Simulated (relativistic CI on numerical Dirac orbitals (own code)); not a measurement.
Forbidden lines of Cm⁵¹⁺

These numbers are calculated, not measured: Dirac-Coulomb-Breit CI, orbitals from a KLI potential per configuration, a model potential for QED, unscaled Slater integrals (own radial code, finite nucleus).

CI space (outside the closed core [Ar] 3d10): 4s²4p⁶4d⁹, 4s²4p⁶4d⁸4f, 4s²4p⁵4d¹⁰, 4s²4p⁵4d⁹4f, 4s4p⁶4d¹⁰, 4s4p⁶4d⁹4f, 4s²4p⁶4d⁸5s, 4s²4p⁶4d⁷4f5s, 4s²4p⁶4d⁸5p, 4s²4p⁵4d⁹5s, 4s²4p⁶4d⁸5f, 4s²4p⁶4d⁷5s5p, 4p⁶4d¹⁰4f, 4s²4p⁵4d⁹5d, 4s4p⁶4d⁹5s, 4s²4p⁶4d⁸6p, 4p⁶4d¹⁰5p, 4p⁶4d⁹4f², 4p⁶4d⁸4f³, 4p⁵4d¹⁰4f², 4p⁵4d⁹4f³, 4p⁶4d⁸4f²5s, 4p⁶4d¹⁰5s, 4p⁵4d¹⁰4f5s, 4p⁶4d⁹5s², 4p⁶4d⁸4f5s², 4p⁵4d¹⁰5s², 4p⁵4d⁹4f5s². Double excitations out of closed p, d and f shells are left out; levels of such configurations are missing from the list, as are those of other unlisted configurations, and high levels can miss mixing partners. These lack a partner that the ground configuration has and come out too high: 4s²4p⁶4d⁸5p, 4s²4p⁵4d⁹5s, 4s²4p⁶4d⁸5f, 4s²4p⁵4d⁹5d, 4s²4p⁶4d⁸6p.

| λ vac (Å) | Lower | Upper | Type | A (s⁻¹) | gf | Branching (%) |
| --- | --- | --- | --- | --- | --- | --- |
| 32.050 | 4s²4p⁶4d⁹ ²D5/2 [1] | 4s²4p⁶4d⁸4f ⁴F°9/2 [46] | M2 | 5.18e+04 | 7.98e-08 | 2.3 |
| 37.941 | 4s²4p⁶4d⁹ ²D3/2 [2] | 4s²4p⁶4d⁸4f ²F°7/2 [55] | M2 | 9.07e+04 | 1.57e-07 | 4.8 |
| 38.490 | 4s²4p⁶4d⁹ ²D5/2 [1] | 4s²4p⁶4d⁸4f ²G°9/2 [16] | M2 | 2.29e+05 | 5.08e-07 | 83.3 |
| 146.24 | 4s²4p⁶4d⁸4f ⁴H°11/2 [9] | 4s²4p⁶4d⁸4f ⁴H°11/2 [52] | M1 | 8.04e+04 | 3.09e-06 | 2.4 |
| 148.07 | 4s²4p⁶4d⁸4f ⁴G°9/2 [7] | 4s²4p⁶4d⁸4f ²H°9/2 [48] | M1 | 1.17e+05 | 3.85e-06 | 8.1 |
| 151.77 | 4s²4p⁶4d⁸4f ⁴H°11/2 [9] | 4s²4p⁶4d⁸4f ²H°9/2 [48] | M1 | 1.49e+05 | 5.15e-06 | 10.3 |
| 152.85 | 4s²4p⁶4d⁸4f ⁴G°9/2 [7] | 4s²4p⁶4d⁸4f ²I°11/2 [44] | M1 | 1.24e+05 | 5.21e-06 | 10.9 |
| 156.80 | 4s²4p⁶4d⁸4f ⁴H°11/2 [9] | 4s²4p⁶4d⁸4f ²I°11/2 [44] | M1 | 8.54e+05 | 3.78e-05 | 74.8 |
| 157.62 | 4s²4p⁶4d⁸4f ²G°7/2 [10] | 4s²4p⁶4d⁸4f ²H°9/2 [48] | M1 | 1.50e+05 | 5.59e-06 | 10.4 |
| 163.78 | 4s²4p⁶4d⁸4f ⁴F°7/2 [5] | 4s²4p⁶4d⁸4f ²G°9/2 [38] | M1 | 1.77e+05 | 7.14e-06 | 9.7 |
| 165.60 | 4s²4p⁶4d⁸4f ²H°9/2 [12] | 4s²4p⁶4d⁸4f ²H°9/2 [48] | M1 | 5.86e+05 | 2.41e-05 | 40.5 |
| 169.18 | 4s²4p⁶4d⁸4f ²G°9/2 [16] | 4s²4p⁶4d⁸4f ²F°7/2 [55] | M1 | 3.93e+05 | 1.35e-05 | 21.0 |
| 169.46 | 4s²4p⁶4d⁸4f ⁴H°13/2 [18] | 4s²4p⁶4d⁸4f ⁴G°11/2 [57] | M1 | 6.74e+05 | 3.48e-05 | 30.1 |
| 170.94 | 4s²4p⁶4d⁸4f ⁴I°15/2 [14] | 4s²4p⁶4d⁸4f ²K°15/2 [54] | M1 | 8.49e+05 | 5.95e-05 | 85.9 |
| 174.41 | 4s²4p⁶4d⁸4f ⁴G°9/2 [7] | 4s²4p⁶4d⁸4f ²G°9/2 [38] | M1 | 6.28e+05 | 2.86e-05 | 34.3 |
| 175.04 | 4s²4p⁶4d⁸4f ⁴F°7/2 [5] | 4s²4p⁶4d⁸4f ⁴H°9/2 [35] | M1 | 2.41e+05 | 1.11e-05 | 7.2 |
| 176.98 | 4s²4p⁶4d⁸4f ²G°9/2 [16] | 4s²4p⁶4d⁸4f ⁴H°11/2 [52] | M1 | 4.15e+05 | 2.34e-05 | 12.2 |
| 176.98 | 4s²4p⁶4d⁸4f ²I°13/2 [6] | 4s²4p⁶4d⁸4f ²K°13/2 [37] | M1 | 8.06e+05 | 5.30e-05 | 91.1 |
| 177.92 | 4s²4p⁶4d⁸4f ²H°11/2 [21] | 4s²4p⁶4d⁸4f ⁴G°11/2 [57] | M1 | 6.74e+05 | 3.84e-05 | 30.1 |
| 179.06 | 4s²4p⁶4d⁸4f ⁴H°13/2 [18] | 4s²4p⁶4d⁸4f ²K°15/2 [54] | M1 | 8.86e+04 | 6.81e-06 | 9.0 |
| 179.56 | 4s²4p⁶4d⁸4f ⁴H°11/2 [9] | 4s²4p⁶4d⁸4f ²G°9/2 [38] | M1 | 1.28e+05 | 6.21e-06 | 7.0 |
| 180.38 | 4s²4p⁶4d⁸4f ⁴I°15/2 [14] | 4s²4p⁶4d⁸4f ⁴I°13/2 [49] | M1 | 2.99e+06 | 2.04e-04 | 80.1 |
| 180.69 | 4s²4p⁶4d⁹ ²D5/2 [1] | 4s²4p⁶4d⁹ ²D3/2 [2] | M1 | 2.71e+06 | 5.31e-05 | 99.8 |
| 182.36 | 4s²4p⁶4d⁸4f ⁴H°13/2 [18] | 4s²4p⁶4d⁸4f ⁴H°11/2 [52] | M1 | 2.18e+06 | 1.30e-04 | 63.8 |
| 185.97 | 4s²4p⁶4d⁸4f ²I°13/2 [6] | 4s²4p⁶4d⁸4f ⁴I°11/2 [33] | M1 | 3.03e+06 | 1.89e-04 | 88.9 |
| 186.14 | 4s²4p⁶4d⁸4f ⁴H°11/2 [9] | 4s²4p⁶4d⁸4f ²K°13/2 [37] | M1 | 5.76e+04 | 4.19e-06 | 6.5 |
| 187.24 | 4s²4p⁶4d⁸4f ⁴G°9/2 [7] | 4s²4p⁶4d⁸4f ⁴H°9/2 [35] | M1 | 3.75e+05 | 1.97e-05 | 11.1 |
| 187.82 | 4s²4p⁶4d⁸4f ²G°7/2 [10] | 4s²4p⁶4d⁸4f ²G°9/2 [38] | M1 | 9.63e+04 | 5.09e-06 | 5.3 |
| 189.44 | 4s²4p⁶4d⁸4f ⁴H°13/2 [18] | 4s²4p⁶4d⁸4f ⁴I°13/2 [49] | M1 | 4.07e+05 | 3.07e-05 | 10.9 |
| 189.97 | 4s²4p⁶4d⁸4f ⁴G°9/2 [7] | 4s²4p⁶4d⁸4f ⁴I°11/2 [33] | M1 | 7.68e+04 | 4.98e-06 | 2.2 |
| 191.54 | 4s²4p⁶4d⁸4f ²G°9/2 [16] | 4s²4p⁶4d⁸4f ⁴F°9/2 [46] | M1 | 7.38e+05 | 4.06e-05 | 33.1 |
| 192.20 | 4s²4p⁶4d⁸4f ²H°11/2 [21] | 4s²4p⁶4d⁸4f ⁴H°11/2 [52] | M1 | 4.60e+05 | 3.06e-05 | 13.5 |
| 193.19 | 4s²4p⁶4d⁸4f ⁴H°11/2 [9] | 4s²4p⁶4d⁸4f ⁴H°9/2 [35] | M1 | 2.46e+06 | 1.38e-04 | 73.1 |
| 196.10 | 4s²4p⁶4d⁸4f ⁴H°11/2 [9] | 4s²4p⁶4d⁸4f ⁴I°11/2 [33] | M1 | 1.40e+05 | 9.68e-06 | 4.1 |
| 199.25 | 4s²4p⁶4d⁸4f ²H°9/2 [12] | 4s²4p⁶4d⁸4f ²G°9/2 [38] | M1 | 7.73e+05 | 4.60e-05 | 42.2 |
| 199.52 | 4s²4p⁶4d⁸4f ²G°9/2 [22] | 4s²4p⁶4d⁸4f ²F°7/2 [55] | M1 | 3.84e+05 | 1.83e-05 | 20.5 |
| 200.08 | 4s²4p⁶4d⁸4f ²H°11/2 [21] | 4s²4p⁶4d⁸4f ⁴I°13/2 [49] | M1 | 2.47e+05 | 2.08e-05 | 6.6 |
| 202.78 | 4s²4p⁶4d⁸4f ²G°7/2 [10] | 4s²4p⁶4d⁸4f ⁴H°9/2 [35] | M1 | 9.24e+04 | 5.70e-06 | 2.7 |
| 203.99 | 4s²4p⁶4d⁸4f ⁴G°11/2 [23] | 4s²4p⁶4d⁸4f ⁴G°11/2 [57] | M1 | 6.47e+05 | 4.85e-05 | 28.9 |
| 207.23 | 4s²4p⁶4d⁸4f ²F°7/2 [20] | 4s²4p⁶4d⁸4f ⁴F°9/2 [46] | M1 | 2.07e+05 | 1.33e-05 | 9.3 |
| 209.50 | 4s²4p⁶4d⁸4f ²H°11/2 [21] | 4s²4p⁶4d⁸4f ⁴F°9/2 [46] | M1 | 4.33e+05 | 2.85e-05 | 19.4 |
| 216.18 | 4s²4p⁶4d⁸4f ²H°9/2 [12] | 4s²4p⁶4d⁸4f ⁴H°9/2 [35] | M1 | 1.66e+05 | 1.16e-05 | 4.9 |
| 219.83 | 4s²4p⁶4d⁸4f ²H°9/2 [12] | 4s²4p⁶4d⁸4f ⁴I°11/2 [33] | M1 | 1.42e+05 | 1.23e-05 | 4.1 |
| 245.41 | 4s²4p⁶4d⁸4f ²F°5/2 [28] | 4s²4p⁶4d⁸4f ²F°7/2 [55] | M1 | 3.80e+05 | 2.75e-05 | 20.3 |
| 290.51 | 4s²4p⁶4d⁸4f ⁴G°7/2 [26] | 4s²4p⁶4d⁸4f ⁴F°9/2 [46] | M1 | 5.51e+05 | 6.97e-05 | 24.7 |

Terms are leading LS components. Brackets give the number of a level in order of energy, since labels repeat. The list gives strong lines, with weight on those to low levels, among the lowest 400 of 6322 levels, so that lines to higher ones, which can be the strongest, are missing. Levels whose partners in the same complex of configurations lie outside the list can be far off, and so can their lines. Rates are taken at the computed energies, electric ones in the length gauge.

At this charge energies of transitions that change n are usually good to better than 1 %, and those within a shell (Δn = 0) to a few per cent.

LS names give the leading component of a level, which can be under half, so a name can repeat, a term be missing and a line seem to break the LS rules.

Timing: the run behind this took 6.2 s of wall time on one thread of Intel Xeon 6975P-C (Granite Rapids). The host was shared, so the time is rough.
